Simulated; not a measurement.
CH6FGeNO can be A, `N[CH2][GeH]([OH])[F]`, or B, `[NH2][GeH]([OH])[CH2]F`.

Isolated molecules relaxed with PBE0-D4/def2-TZVP; ΔE leaves out vibrations. CCSD(T)/CBS is the MP2 limit (def2-TZVPP, def2-QZVPP) plus CCSD(T) − MP2 in def2-TZVPP, frozen cores. Functionals use def2-TZVPP. B3LYP here is the variant with VWN-RPA as its local correlation; programs differ in this. For Ge outer-core shells are correlated without core-valence functions, which leaves a few kJ/mol of doubt a bond. Scalar relativity is left out up to krypton. One conformer a species, not always the lowest.

(1) Which isomer does CCSD(T)/CBS put lower? Give the gap. (Estimate.)

(2) Give E(B) − E(A) in kJ/mol with MP2/def2-TZVPP, ωB97M-V, CCSD/def2-TZVPP, PBE-D4, B2PLYP, HF/def2-TZVPP, B3LYP. (Best estimate.)

Largest T1 diagnostic: 0.011.

## Answers

(1) The calculation gave: A, by 82.7 kJ/mol.

(2) The program gave: MP2/def2-TZVPP 86.9, ωB97M-V 80.9, CCSD/def2-TZVPP 82.7, PBE-D4 79.5, B2PLYP 83.2, HF/def2-TZVPP 85.0, B3LYP 81.3. None reverses the order clearly.

Wall-clock times of runs on species here (11 atoms): PBE-D4/def2-TZVPP single point (2 runs), 2.7 s each; CCSD(T)/def2-TZVPP single point (2 runs), 5.4 to 5.6 min each. They ran on 4 threads of Arm Neoverse V1 or Arm Neoverse V2. The hosts were shared, so the times are rough. The program was a development build.
